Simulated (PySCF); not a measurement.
PySCF was given this input:
```python
from pyscf import gto, scf, dft

mol = gto.Mole()
mol.atom = '''
    S    -0.000000   -0.000000   -0.950021
    S     0.000000    0.000000    0.950021
'''
mol.basis = '3-21g'
mol.charge = 0
mol.spin = 2
mol.verbose = 4
mol.build()

mf = dft.UKS(mol)
mf.xc = 'x3lyp'
mf.kernel()
mf.analyze()
```

Q: What does this run give for the number of basis functions, total energy, HOMO energy, dipole moment, nuclear repulsion energy, <S^2>?

A: 
| Property | Result |
|---|---|
| number of basis functions | 26 |
| total energy | -792.3286 Eh |
| HOMO energy | -7.04 eV |
| dipole moment | 0.00 D |
| nuclear repulsion energy | 71.2981 Eh |
| <S^2> | 2.003 |

These values belong to the state on which the SCF converged, which isn't shown to be the lowest.
